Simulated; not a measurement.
Calculated with an electronic-structure code (gas phase, PBE0-D4/def2-TZVP geometries, no zero-point term in ΔE). CCSD(T)/CBS is the MP2 limit (def2-TZVPP, def2-QZVPP) plus CCSD(T) − MP2 in def2-TZVPP, frozen cores. Functionals use def2-TZVPP. def2 core potentials past Kr. For In, Ta outer-core shells are correlated without core-valence functions, which leaves a few kJ/mol of doubt a bond. One conformer a species, not always the lowest.

Reaction (substitution at a C–C bond): `C[CH](C)[InH2]` + `[NH]=[Ta]([F])([F])[F]` → `C[N]=[Ta]([F])([F])[F]` + `C[CH2][InH2]`

Problem. Is it downhill or uphill in electronic energy at CCSD(T)/CBS, and by how much? (Best estimate.)

Solution. The program gave: Uphill: ΔE = +9.3 kJ/mol.

Problem. What do these levels give: BLYP-D4, r2SCAN-D4, ωB97M-V, r2SCAN0, CAM-B3LYP, MP2/def2-SVP, CCSD/def2-SVP, CCSD/def2-TZVPP, CCSD(T)/def2-TZVPP, MP2/def2-QZVPP, SCS-MP2/def2-QZVPP, MP2/CBS(def2)? (Estimate.)

Solution. The calculation gave: BLYP-D4 0.2, r2SCAN-D4 3.5, ωB97M-V 7.5, r2SCAN0 3.2, CAM-B3LYP -0.5, MP2/def2-SVP -2.8, CCSD/def2-SVP -0.5, CCSD/def2-TZVPP 5.3, CCSD(T)/def2-TZVPP 5.7, MP2/def2-QZVPP 4.5, SCS-MP2/def2-QZVPP 2.8, MP2/CBS(def2) 6.0 kJ/mol.

Largest T1 diagnostic among the species: 0.019.

In def2-TZVPP, CCSD(T) changes the Hartree–Fock value by +7.7 kJ/mol (the triples alone add +0.4 kJ/mol) and MP2 changes it by +4.4 kJ/mol. At CCSD(T), def2-SVP lies −9.3 kJ/mol from the extrapolated value and def2-TZVPP −3.6 kJ/mol. From BLYP to BHLYP (50 % exact exchange), in def2-TZVPP and without D4, ΔE moves by +4.1 kJ/mol.

Wall-clock times of runs on species here (6 to 13 atoms): BLYP-D4/def2-TZVPP single point (4 runs), 1.6 to 5.5 s each; PBE0-D4/def2-TZVP vibrational analysis (4 runs), 55 s to 10 min each. They ran on 2 to 4 threads of Arm Neoverse V1 (where recorded). Some hosts were shared with other jobs. The program was a development build.
